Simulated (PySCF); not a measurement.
PySCF input:

```python
from pyscf import gto, scf, dft

mol = gto.M(
    atom='''
    C    -0.70135988    0.09443554    0.00755393
    N     0.53274901   -0.32205473   -0.03424666
    H    -0.76010881    1.24268472    0.13805788
    H     1.23902506    0.44508517    0.05634518
    ''',
    basis='def2-tzvpd',
    charge=-1,
    spin=0,
    verbose=4,
)

mf = dft.RKS(mol, xc='m062x').density_fit(auxbasis='def2-universal-jkfit')
mf.grids.level = 4
mf.conv_tol = 1e-9
mf.max_cycle = 100
mf.max_memory = 1500
mf.kernel()
if not mf.converged:
    mf = mf.newton()
    mf.kernel(mf.make_rdm1())
mf.analyze()
```

Problem. Predict the final energy.

Solution. -93.96333 Eh (M06-2X/def2-TZVPD).

It need not be the lowest isomer of its formula. Whether it binds its extra electron was not tested at this geometry.
